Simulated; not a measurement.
Dissociation curve of BrNa, triplet (an excited spin state: the ground state is a singlet).

UKS-BLYP = unrestricted BLYP/cc-pVDZ; ROCCSD = CCSD on ROHF/cc-pVDZ, cores with 3d frozen; UCCSD(T) = CCSD(T) on UHF/cc-pVDZ, cores with 3d frozen.

Energies are in eV, each relative to the lowest point of its own curve between 3.85 and 5.65 Å, where full CI is lowest.

| R / Å | UKS-BLYP | ROCCSD | UCCSD(T) |
|---|---|---|---|
| 2.07 | 2.290 | 2.463 | 2.453 |
| 2.23 | 1.328 | 1.430 | 1.421 |
| 2.36 | 0.855 | 0.921 | 0.913 |
| 2.47 | 0.589 | 0.636 | 0.628 |
| 2.63 | 0.342 | 0.372 | 0.364 |
| 2.71 | 0.259 | 0.285 | 0.277 |
| 2.80 | 0.190 | 0.211 | 0.204 |
| 2.87 | 0.149 | 0.167 | 0.160 |
| 3.00 | 0.094 | 0.109 | 0.103 |
| 3.07 | 0.073 | 0.087 | 0.081 |
| 3.23 | ___ | 0.052 | 0.047 |
| 3.42 | 0.019 | ___ | 0.025 |
| 3.61 | 0.008 | ___ | 0.013 |
| 3.85 | 0.002 | 0.008 | 0.005 |
| 4.16 | 0.000 | 0.002 | 0.001 |
| 4.59 | 0.001 | 0.000 | 0.000 |
| 5.04 | 0.004 | 0.000 | 0.001 |
| 5.65 | 0.008 | 0.003 | ___ |
| 6.35 | 0.011 | ___ | ___ |
| 7.21 | 0.014 | 0.008 | 0.010 |
| 8.32 | 0.018 | 0.011 | 0.012 |
| 9.74 | 0.019 | 0.012 | 0.013 |

Task: What belongs in the gaps?

Result: 
- 3.23, UKS-BLYP: 0.040
- 3.42, ROCCSD: 0.029
- 3.61, ROCCSD: 0.016
- 5.65, UCCSD(T): 0.004
- 6.35, ROCCSD: 0.005
- 6.35, UCCSD(T): 0.007
